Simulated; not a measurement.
The numbers below are computed, except where a source is named.
I4+, 49 electrons, occupied as [Kr] 4d10 5s2 5p1. Code: a radial shooting solver on a logarithmic mesh with Libxc functionals. Model: scalar-relativistic Kohn-Sham, PBEsol, spin-unpolarised, spherical densities, finite nucleus; Fermi nuclear charge, rms radius 4.75 fm.

Normalised radial functions P(r) = r R(r), r in bohr:

r,4s,4p,5s
0.0009447,0.0617,0.0011,0.0253
0.0011,0.0703,0.0015,0.0289
0.00127,0.0795,0.0019,0.0326
0.001479,0.0904,0.0025,0.0371
0.001708,0.1019,0.0032,0.0418
0.001988,0.1153,0.0042,0.0473
0.002314,0.1302,0.0055,0.0535
0.002673,0.1456,0.0070,0.0598
0.003112,0.1633,0.0092,0.0670
0.003594,0.1812,0.0118,0.0744
0.004183,0.2013,0.0154,0.0826
0.00487,0.2221,0.0201,0.0912
0.005624,0.2421,0.0257,0.0994
0.006548,0.2629,0.0334,0.1079
0.007562,0.2815,0.0426,0.1155
0.008803,0.2985,0.0548,0.1225
0.01025,0.3114,0.0703,0.1278
0.01184,0.3180,0.0886,0.1304
0.01378,0.3167,0.1123,0.1299
0.01591,0.3053,0.1394,0.1252
0.01853,0.2798,0.1736,0.1146
0.02157,0.2378,0.2137,0.0973
0.02491,0.1807,0.2568,0.0739
0.029,0.1012,0.3067,0.0411
0.03349,0.0083,0.3561,0.0029
0.03898,-0.1052,0.4068,-0.0437
0.04538,-0.2273,0.4507,-0.0939
0.05241,-0.3408,0.4791,-0.1403
0.06102,-0.4428,0.4859,-0.1819
0.07047,-0.5054,0.4613,-0.2070
0.08203,-0.5156,0.3930,-0.2103
0.0955,-0.4510,0.2745,-0.1825
0.1103,-0.3123,0.1155,-0.1241
0.1284,-0.0896,-0.0927,-0.0311
0.1495,0.1859,-0.3205,0.0828
0.1726,0.4529,-0.5226,0.1915
0.201,0.6797,-0.6786,0.2806
0.2321,0.7817,-0.7308,0.3146
0.2702,0.7191,-0.6503,0.2758
0.3145,0.4637,-0.4184,0.1549
0.3633,0.0716,-0.0782,-0.0194
0.4229,-0.4245,0.3535,-0.2258
0.4884,-0.8739,0.7578,-0.3900
0.5686,-1.2222,1.0964,-0.4735
0.6619,-1.3699,1.2786,-0.4248
0.7644,-1.3146,1.2845,-0.2522
0.8899,-1.0986,1.1384,0.0298
1.028,-0.8203,0.9092,0.3343
1.196,-0.5298,0.6392,0.6245
1.393,-0.2981,0.3978,0.8217
1.609,-0.1507,0.2252,0.8912
1.873,-0.0625,0.1075,0.8398
2.163,-0.0229,0.0460,0.6997
2.518,-0.0065,0.0156,0.5042
2.931,-0.0014,0.0043,0.3141
3.385,-0.0003,0.0010,0.1738
3.941,0.0000,0.0002,0.0785
4.551,0.0000,0.0000,0.0307
5.298,0.0000,0.0000,0.0091
6.168,0.0000,0.0000,0.0021
7.123,0.0000,0.0000,0.0004
8.293,0.0000,0.0000,0.0000
9.577,0.0000,0.0000,0.0000
11.15,0.0000,0.0000,0.0000

4s: eigenvalue -225.46 eV, 3 radial nodes at r = 0.0339, 0.135, 0.372 bohr, <r> = 0.739 bohr, 90 % of the charge inside 1.07 bohr. 4p: eigenvalue -172.46 eV, 2 radial nodes at r = 0.120, 0.374 bohr, <r> = 0.791 bohr, 90 % of the charge inside 1.16 bohr. 5s: eigenvalue -57.605 eV, 4 radial nodes at r = 0.0338, 0.134, 0.358, 0.877 bohr, <r> = 1.78 bohr, 90 % of the charge inside 2.54 bohr.

Timing: the run behind this took 0.11 s on one thread (processor not recorded).
